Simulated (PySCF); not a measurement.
# RuCp(CO)2(NCS): computed shieldings and shifts

RuCp(CO)2(NCS), C8H5NO2RuS, point group C1.

Geometry:
```tsv
atom	x (Å)	y (Å)	z (Å)
Ru1	0.015	0.170	-0.404
C2	1.200	-0.547	1.372
C3	-0.176	-0.714	1.684
C4	-0.814	0.552	1.661
C5	0.185	1.533	1.330
C6	1.423	0.857	1.156
H7	1.948	-1.336	1.327
H8	-0.678	-1.669	1.835
H9	-1.864	0.746	1.872
H10	0.030	2.609	1.265
H11	2.379	1.326	0.928
C12	1.287	0.108	-1.768
O13	2.101	0.089	-2.569
C14	-1.093	1.257	-1.444
O15	-1.773	1.943	-2.052
N16	-0.898	-1.468	-1.146
C17	-1.351	-2.202	-1.962
S18	-1.977	-3.238	-3.010
```

GIAO calculations in PySCF 2.14.0 with density-fitted response routines on the PBE0-D3(BJ)/def2-SVP structure: isolated species, scalar relativity only through the core potential, equivalent atoms averaged; basis pcSseg-1 (def2-TZVP on Ru).

(1) Give the isotropic shieldings (ppm) with B3LYP, PBE0.

(2) And the chemical shifts, against references computed in the same way?

(3) Which part of the shielding of S18 depends on the functional?

Results:

(1) 
| atoms | environment | B3LYP | PBE0 |
| --- | --- | --- | --- |
| S18 | sulfur bonded to C | 708 | 721 |
| O13/O15 | oxygen bonded to C | -88.8 | -87.8 |
| N16 | nitrogen bonded to C, Ru | 196.8 | 199.4 |
| C12/C14 | carbon bonded to O, Ru | -43.1 | -38.2 |
| C17 | carbon bonded to N, S | 16.4 | 21.5 |
| C2/C3/C4/C5/C6 | carbon bonded to 2 C, Ru, H | 85.6 | 91.7 |
| H7/H8/H9/H10/H11 | hydrogen on a carbon bonded to 2 C, Ru | 26.43 | 26.23 |
| HOMO–LUMO gap (eV) | – | 3.64 | 4.07 |

(2) 
| atoms | nucleus, reference | B3LYP | PBE0 |
| --- | --- | --- | --- |
| S18 | ³³S, CS2 | -222 | -226 |
| O13/O15 | ¹⁷O, H2O | 422.8 | 422.4 |
| N16 | ¹⁵N, NH3 | 66.7 | 66.3 |
| C12/C14 | ¹³C, TMS | 222.4 | 222.6 |
| C17 | ¹³C, TMS | 162.8 | 162.9 |
| C2/C3/C4/C5/C6 | ¹³C, TMS | 93.6 | 92.7 |
| H7/H8/H9/H10/H11 | ¹H, TMS | 4.96 | 5.04 |

(3) Diamagnetic: B3LYP 1057, PBE0 1057 ppm; paramagnetic: B3LYP -350, PBE0 -336 ppm. The diamagnetic part, set mainly by inner electrons, hardly moves; the paramagnetic part goes with low-lying magnetically allowed excitations and carries the spread.

Ru is described by an effective core potential, so it has no shielding of its own here; spin–orbit effects on the atoms bonded to it, which can be large, are absent, and the values of these neighbours are rough. The averaged C atoms aren't alike in the static structure (σ from 58 to 94 ppm); the average presumes fast exchange among these sites. Unscaled 17O shifts of doubly bonded oxygen tend to come out too high, by tens of ppm or more. Experimental scales use liquid or dissolved standards, which lie at an offset from isolated NH3 (liquid NH3: subtract about 20 ppm) and H2O (liquid H2O: subtract about 36 ppm).

Wall-clock times with 18 atoms in the input: B3LYP/pcSseg-1 Ru:def2-TZVP NMR shielding, 2.2 min; PBE0/pcSseg-1 Ru:def2-TZVP NMR shielding, 3.7 min. They ran on one thread of AMD EPYC. Each time covers all that its run computed. The hosts were shared with other jobs.
